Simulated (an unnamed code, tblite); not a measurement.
Forces on (CuOtBu)3 ring (C12H27Cu3O3) at its PBE-D4/def2-SVP geometry. The state is a singlet with charge 0.

The xTB rows come from tblite. Single mean-field runs in def2-TZVP are fitted with def2-universal-jkfit.

GFN2-xTB (tblite), largest force 0.68 eV/Å:

```xyz
45
positions Å, forces eV/Å
Cu   -0.094    1.344   -0.543   -0.046   -0.082   -0.046
O     1.567    0.821   -1.335    0.126   -0.090   -0.571
C     1.660    0.548   -2.742   -0.114    0.117    0.651
C     1.358    1.859   -3.481   -0.141    0.447   -0.346
C     3.094    0.075   -3.016    0.519   -0.227   -0.160
C     0.650   -0.539   -3.139   -0.322   -0.411   -0.215
Cu    1.361   -0.595   -0.066   -0.031    0.040    0.022
O     0.597   -1.638    1.343    0.268   -0.197    0.491
C     1.333   -1.897    2.550   -0.323    0.186   -0.563
C     2.481   -2.848    2.186    0.479   -0.324   -0.077
C     1.882   -0.582    3.124    0.225    0.428    0.272
C     0.361   -2.554    3.540   -0.328   -0.213    0.434
Cu   -0.682   -0.218    1.275    0.036    0.017   -0.034
O    -1.523    1.409    0.727   -0.567    0.075   -0.113
C    -2.895    1.438    0.306    0.641   -0.068    0.168
C    -3.197    2.874   -0.146   -0.164    0.520   -0.226
C    -3.753    1.047    1.516   -0.381   -0.179    0.400
C    -3.112    0.452   -0.852   -0.153   -0.333   -0.429
H     0.329    2.198   -3.231    0.601   -0.194   -0.102
H     2.065    2.650   -3.162   -0.414   -0.513   -0.171
H     1.430    1.741   -4.581   -0.007    0.003    0.674
H     3.258   -0.141   -4.091   -0.164    0.168    0.639
H     3.819    0.848   -2.694   -0.475   -0.445   -0.187
H     3.298   -0.850   -2.438   -0.141    0.558   -0.311
H     0.854   -1.471   -2.568   -0.089    0.532   -0.271
H     0.696   -0.779   -4.221    0.034    0.214    0.641
H    -0.383   -0.211   -2.897    0.592   -0.138   -0.136
H     2.080   -3.778    1.736    0.205    0.577    0.282
H     3.092   -3.116    3.072   -0.427    0.190   -0.491
H     3.144   -2.362    1.438   -0.417   -0.266    0.411
H     1.044    0.113    3.347    0.424   -0.404   -0.147
H     2.547   -0.091    2.382   -0.371   -0.302    0.370
H     2.459   -0.742    4.058   -0.360    0.003   -0.568
H     0.856   -2.803    4.500   -0.232    0.162   -0.617
H    -0.059   -3.482    3.105    0.281    0.568    0.232
H    -0.481   -1.861    3.749    0.489   -0.393   -0.159
H    -4.248    2.988   -0.480    0.622   -0.137    0.234
H    -2.529    3.147   -0.990   -0.363   -0.174    0.514
H    -3.007    3.583    0.683   -0.107   -0.467   -0.483
H    -3.559    1.736    2.361   -0.095   -0.396   -0.541
H    -4.837    1.071    1.280    0.670    0.026    0.078
H    -3.490    0.018    1.844   -0.104    0.601   -0.195
H    -2.467    0.734   -1.712   -0.343   -0.123    0.494
H    -2.833   -0.575   -0.537   -0.148    0.577   -0.124
H    -4.166    0.438   -1.199    0.615    0.068    0.276
```

PBE-D4/def2-TZVP (unnamed code), largest force 0.29 eV/Å:

```
Cu -0.015 0.138 -0.058
O -0.065 -0.014 0.215
C -0.021 -0.074 -0.243
C -0.032 0.176 -0.067
C 0.188 -0.055 0.004
C -0.117 -0.138 -0.061
Cu 0.117 -0.063 -0.022
O -0.096 0.122 -0.174
C 0.138 -0.002 0.208
C 0.130 -0.120 -0.075
C 0.075 0.154 0.083
C -0.145 -0.080 0.097
Cu -0.080 -0.042 0.099
O 0.215 -0.064 0.024
C -0.234 -0.032 -0.097
C -0.001 0.190 -0.049
C -0.082 -0.044 0.164
C -0.042 -0.124 -0.137
H 0.257 -0.083 -0.084
H -0.177 -0.208 -0.086
H -0.011 0.010 0.288
H -0.061 0.063 0.276
H -0.189 -0.192 -0.091
H -0.048 0.229 -0.164
H -0.056 0.232 -0.150
H 0.006 0.076 0.271
H 0.264 -0.075 -0.067
H 0.100 0.236 0.124
H -0.173 0.080 -0.219
H -0.154 -0.127 0.203
H 0.217 -0.174 -0.054
H -0.167 -0.127 0.191
H -0.149 0.016 -0.236
H -0.111 0.071 -0.259
H 0.117 0.233 0.113
H 0.220 -0.180 -0.033
H 0.270 -0.050 0.093
H -0.186 -0.067 0.206
H -0.057 -0.186 -0.208
H -0.055 -0.171 -0.222
H 0.285 0.002 0.043
H -0.085 0.257 -0.085
H -0.172 -0.076 0.213
H -0.078 0.264 -0.079
H 0.260 0.020 0.103
```

PBE0-D4/def2-TZVP (unnamed code), largest force 0.54 eV/Å:

```
Cu -0.013 0.285 -0.099
O -0.232 -0.267 -0.303
C 0.008 0.062 0.213
C -0.029 0.127 -0.051
C 0.135 -0.044 -0.003
C -0.086 -0.108 -0.008
Cu 0.230 -0.141 -0.052
O 0.233 0.255 0.297
C -0.124 0.012 -0.198
C 0.101 -0.083 -0.052
C 0.037 0.126 0.036
C -0.104 -0.054 0.076
Cu -0.163 -0.079 0.208
O -0.260 -0.244 -0.293
C 0.202 0.015 0.090
C -0.005 0.136 -0.041
C -0.062 -0.039 0.117
C 0.005 -0.093 -0.097
H 0.483 -0.158 -0.151
H -0.330 -0.395 -0.147
H -0.032 0.034 0.523
H -0.097 0.106 0.503
H -0.363 -0.358 -0.156
H -0.094 0.432 -0.295
H -0.100 0.432 -0.292
H -0.001 0.135 0.521
H 0.486 -0.147 -0.130
H 0.175 0.450 0.225
H -0.300 0.140 -0.408
H -0.295 -0.236 0.375
H 0.408 -0.327 -0.089
H -0.304 -0.235 0.364
H -0.283 0.048 -0.453
H -0.216 0.127 -0.460
H 0.218 0.445 0.197
H 0.409 -0.333 -0.073
H 0.492 -0.076 0.160
H -0.337 -0.128 0.390
H -0.093 -0.356 -0.387
H -0.088 -0.318 -0.420
H 0.517 -0.009 0.092
H -0.154 0.483 -0.160
H -0.328 -0.136 0.394
H -0.149 0.484 -0.149
H 0.504 0.027 0.186
```

Wall times with 45 atoms in the input: PBE0-D4/def2-TZVP single point in the unnamed code, 17 s on one NVIDIA H100 GPU, with 2 threads; PBE-D4/def2-TZVP single point in the unnamed code, 40 s on one NVIDIA H100 GPU, with 2 threads. They ran on 2 threads of AMD EPYC 7R13, plus one NVIDIA H100 GPU. The times give a sense of scale, and aren't a controlled comparison. The hosts and some GPUs were shared, so the times are rough. The unnamed code was a development build.
